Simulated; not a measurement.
Reaction (redistribution): `CO[Si]C` + `NB[SiH2][SiH3]` → `CO[SiH]` + `C[SiH]([SiH3])BN`

Gas-phase electronic energies from the program, PBE0-D4/def2-TZVP geometries. CCSD(T)/CBS is the MP2 limit (def2-TZVPP, def2-QZVPP) plus CCSD(T) − MP2 in def2-TZVPP, frozen cores. Functionals use def2-TZVPP. B3LYP here is the variant with VWN-RPA as its local correlation; programs differ in this. One conformer a species, not always the lowest.

| level | ΔE (kJ/mol) |
| --- | --- |
| B3LYP | 9.1 |
| HF/def2-TZVPP | 6.6 |
| CCSD/def2-TZVPP | 6.7 |
| MP2/CBS(def2) | 8.2 |

What does CCSD(T)/CBS give? (Best estimate.)

Computed: +8.3 kJ/mol. The listed levels differ from it by 0.8, -1.7, -1.6, -0.1 kJ/mol.

Largest T1 diagnostic among the species: 0.015.

CCSD(T)/CBS has its own doubt, a few kJ/mol and more with outer-core shells, so smaller differences from it don't rank the levels.

Wall times of runs on species here: PBE0-D4/def2-TZVP vibrational analysis (2 runs), 39 s to 2.7 min each. They ran on 2 threads (processor not recorded). Development build of the program.
